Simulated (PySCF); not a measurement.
Two-photon absorption: 3-fluoropyridine (SMILES Fc1cccnc1)

Molfile (atoms numbered from 1):
```
C5H4FN
     RDKit          3D

 11 11  0  0  0  0  0  0  0  0999 V2000
    2.3828    0.1807    0.0156 F   0  0  0  0  0  0  0  0  0  0  0  0
    1.0679   -0.0094    0.0051 C   0  0  0  0  0  0  0  0  0  0  0  0
    0.2036    1.0757    0.0324 C   0  0  0  0  0  0  0  0  0  0  0  0
   -1.1623    0.8066    0.0193 C   0  0  0  0  0  0  0  0  0  0  0  0
   -1.5841   -0.5228   -0.0201 C   0  0  0  0  0  0  0  0  0  0  0  0
   -0.7434   -1.5537   -0.0460 N   0  0  0  0  0  0  0  0  0  0  0  0
    0.5607   -1.3066   -0.0338 C   0  0  0  0  0  0  0  0  0  0  0  0
    0.6020    2.0919    0.0629 H   0  0  0  0  0  0  0  0  0  0  0  0
   -1.8913    1.6195    0.0395 H   0  0  0  0  0  0  0  0  0  0  0  0
   -2.6530   -0.7623   -0.0311 H   0  0  0  0  0  0  0  0  0  0  0  0
    1.2531   -2.1558   -0.0553 H   0  0  0  0  0  0  0  0  0  0  0  0
  1  2  1  0
  2  3  1  0
  3  4  2  0
  4  5  1  0
  5  6  2  0
  6  7  1  0
  7  2  2  0
  3  8  1  0
  4  9  1  0
  5 10  1  0
  7 11  1  0
M  END
```

The calculation used TDDFT CAM-B3LYP/def2-TZVPD excited states, vertical, gas phase (PySCF). Geometry: PBE0-D3(BJ)/def2-SVP.

Q: How strongly do the lowest singlets absorb one photon, and two photons of half the energy?

A: δ for parallel linear polarisation; σ at the peak of a Lorentzian of half width 0.1 eV, single beam; Ω is circular over linear.
```tsv
state	E (eV)	f	photon λ (nm)	δ (au)	σ (GM)	Ω	main
S1	5.03	0.004	493	0.95	0.01	1.50	HOMO−1→LUMO 0.97
S2	5.41	0.063	458	1.42	0.01	1.36	HOMO→LUMO 0.83, HOMO−2→LUMO+1 0.16
S3	5.66	0.000	438	0.11	0.00	1.50	HOMO−1→LUMO+1 0.98
S4	6.33	0.025	391	17	0.25	0.68	HOMO→LUMO+1 0.68, HOMO−2→LUMO 0.30
S5	6.97	0.001	356	33.7	0.60	1.50	HOMO→LUMO+2 0.93
S6	7.29	0.440	340	11.8	0.23	1.24	HOMO−2→LUMO 0.54, HOMO→LUMO+1 0.27
```

Among these, the strongest one-photon state is S6, the strongest two-photon state S5, with a dipole change of 3.2 D (relaxed, norm of the difference vector).

Run time: the PySCF run behind this (11 atoms in its input) needed 87 s (wall time) on one thread of Intel Xeon Platinum 8259CL. The host was shared with other jobs, which can slow a run.
